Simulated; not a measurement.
Results of a calculation; reference values are marked as such.
Question: All-electron atom: U VII in [Rn]. Code: a radial shooting solver on a logarithmic mesh with Libxc functionals. Model: Dirac Kohn-Sham, PBE, spin-unpolarised, spherical densities, finite nucleus; Fermi nuclear charge, rms radius 5.8571 fm. Some entries of the table are withheld. Estimate them.

orbital,occ.,eigenvalue (eV),<r> (bohr),<1/r> (bohr^-1)
1s1/2,2,-115720.2,0.01366,122.4
2s1/2,2,-21675.80,0.05656,30.96
2p1/2,2,-20926.39,0.04577,30.95
2p3/2,4,-17099.95,0.05599,22.79
3s1/2,2,-5529.385,0.1472,11.27
3p1/2,2,-5183.575,0.1382,11.19
3p3/2,4,-4302.006,0.1566,9.030
3d3/2,4,-3745.913,0.1351,8.933
3d5/2,6,-3567.005,0.1405,8.498
4s1/2,2,-1465.417,0.3201,4.832
4p1/2,2,-1308.635,0.3183,4.725
4p3/2,4,-1078.705,0.3548,3.984
4d3/2,4,-826.7572,0.3515,3.804
4d5/2,6,-784.4435,0.3625,3.651
4f5/2,6,-453.5494,(1),(2)
4f7/2,8,-442.5171,(3),(4)
5s1/2,2,-383.5720,(5),2.148
5p1/2,2,-322.4000,(6),2.039
5p3/2,4,-267.5032,(7),1.768
5d3/2,4,-176.8944,0.8556,1.555
5d5/2,6,-168.5626,0.8816,1.500
6s1/2,2,-114.0245,1.397,0.9601
6p1/2,2,-94.4503,1.515,0.8764
6p3/2,4,-82.9306,1.677,0.7763

Answer: 
(1) 4f5/2 <r> (bohr): 0.3518
(2) 4f5/2 <1/r> (bohr^-1): 3.384
(3) 4f7/2 <r> (bohr): 0.3572
(4) 4f7/2 <1/r> (bohr^-1): 3.327
(5) 5s1/2 <r> (bohr): 0.6664
(6) 5p1/2 <r> (bohr): 0.6924
(7) 5p3/2 <r> (bohr): 0.7692

Time and hardware: the calculation behind this took 0.19 s on one thread (processor not recorded).
